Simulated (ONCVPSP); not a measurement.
# At: excitation energies, all-electron against ONCV

```
Element                 : At
Generator               : ONCVPSP 4.0.1
Type                    : optimised norm-conserving Vanderbilt (ONCV)
Functional              : PBEsol
Relativity              : fully relativistic
Frozen core             : [Xe] 4f14
Valence charge          : 17
Reference configuration : 5d10 6s2 6p3 (charge +2)
Partial waves           : 6s: rc 1.55 bohr, ncon 4, nbas 8, qcut 3.2 1/bohr, 2 projectors, debl 2.1 Ha; 6p: rc 1.90 bohr, ncon 5, nbas 8, qcut 4.4 1/bohr, 2 projectors, debl 3.4 Ha; 5d: rc 1.05 bohr, ncon 4, nbas 8, qcut 10 1/bohr, local
Local potential         : the d channel
Core correction         : Teter function, fcfact 2.5, rcfact 1
```

Open shells are filled in proportion to 2j + 1.

Energies are relative to the spin-unpolarised reference configuration 5d10 6s2 6p3; without spin polarisation the order of configurations can differ from experiment. Not all tests gave a result: 1 of 4 tests not solved or not reliable. The d channel is local and has no spin–orbit splitting in the pseudo-atom.

```tsv
valence configuration	charge	ΔE all-electron (eV)	error AE − PS (meV)
5d10 6s2 6p5	0	-29.726	-38
5d10 6s2 6p4	+1	-18.990	-8.4
5d10 6s1 6p5	+1	-5.776	-7.1
```

Note: ghosts flagged at negative energy: p3/2 at -1995.9 eV, p3/2 at -32.8 eV; GHOST(+) flagged for p1/2 at 74.2 eV. A true bound ghost makes a file unfit for plane-wave use. The potential misses its own reference levels by up to 2.4 eV, so it is not fit for use.

Cost: the ONCVPSP run behind this needed 6.9 s of wall time on one thread (processor not recorded).
